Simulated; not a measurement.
Fractional charge and spin in the 6s shell of berkelium: the spin-up occupation runs from 0 to 1 and the spin-down occupation from 0 to 1; the fullest corner is Bk2+, [Xe] 4f14 5d10 5f(up 4.5, down 4.5) 6p6 6s(up 1, down 1). Calculated with a radial shooting solver on a logarithmic mesh with Libxc functionals: scalar-relativistic Kohn-Sham, PBEsol, spin-polarised, spherical densities, point nucleus. Energy (eV) above the fullest corner. The planes named below are the two flat planes that join the four corners, with an edge along up + down = one added electron.

\begin{tabular}{lrrrrr}
down \ up & 0 & 0.25 & 0.5 & 0.75 & 1 \\ \hline
0 & 164.820 & 141.073 & 118.222 & 96.254 & 75.159 \\
0.25 & 141.073 & 118.271 & 96.352 & 75.305 & 55.119 \\
0.5 & 118.222 & 96.352 & 75.354 & 55.215 & 35.922 \\
0.75 & 96.254 & 75.305 & 55.215 & 35.969 & 17.554 \\
1 & 75.159 & 55.119 & 35.922 & 17.554 & 0.000 \\
\end{tabular}

Corners above the fullest one (they belong to Bk3+ and the next ion): (up 1, down 0) 75.159 eV, (up 0, down 1) 75.159 eV, (up 0, down 0) 164.82 eV. With half an added electron in each spin the energy lies 0.195 eV from the planes, and with half an added electron in spin up alone -1.768 eV. The planes are only a guide here: the flat-plane condition holds for ground states with one frontier orbital, while this shell lies below other occupied shells, so the corners above the fullest one are inner-hole states and not the ground states of those ions.

Timing: 15 timed runs behind this needed 0.79 to 0.91 s of wall time each (median 0.88 s), on one thread (processor not recorded).
